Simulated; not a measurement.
Someone meant to run CAM-B3LYP/def2-SV(P) on palladium atom (Pd), singlet (core potentials on Pd).

Here is a job for the program.
Input:
```yaml
crystal:
  periodic: [false, false, false]
  atoms:
    - {symbol: Pd, position_ang: [0.00000000, 0.00000000, 0.00000000]}
basis:
  gaussian:
    orbitals: def2-SV_P_.json
hamiltonian:
  xc: cam_b3lyp
magnetization: {spin_polarized: true, initial_magnetization: 2}
```
The basis file holds def2-SV(P) in the JSON format of the Basis Set Exchange.

What the program printed (banner, timings and long lists left out):

```
Functional definition: CAM-B3LYP
134 factors; integrals over basis functions are off by at most 1.7e-4 eV
70 factors; integrals over basis functions are off by at most 6.2e-5 eV
mean field evaluation 1: about -3475.3368 eV, gradient 1.6e1 eV
mean field evaluation 2: about -3475.3819 eV, gradient 1.8e1 eV
mean field evaluation 4: about -3476.7115 eV, gradient 5.5e-1 eV
mean field evaluation 8: about -3476.7169 eV, gradient 3.8e-2 eV
mean field evaluation 16: about -3476.7177 eV, gradient 3.3e-1 eV
mean field evaluation 32: about -3475.3368 eV, gradient 1.6e1 eV
mean field evaluation 64: about -3476.7198 eV, gradient 2.2e-6 eV
mean field -3476.71984536 eV, -127.7670977117 hartree, gradient 2.2e-6 eV, S^2 2.000029; 4 other end points of the search recorded, 0 dependent functions left out
reference -3476.71991844 eV, -127.7671003973 hartree; 10, 8 occupied and 14, 16 virtual orbitals, 134 factors
Total energy: -3476.71991844 eV, -127.7671003973 hartree
```

Problem. What went wrong, and how is it mended?

Solution. 2 unpaired electrons were typed, another state of the same parity. The run ends without an error, but with the wrong result: -127.76710 Eh against -127.79713 Eh for the correct input (18.84 kcal/mol). Signs: <S^2> 2.00 in place of 0.00. Mend: 0.
```diff
   xc: cam_b3lyp
-magnetization: {spin_polarized: true, initial_magnetization: 2}
```
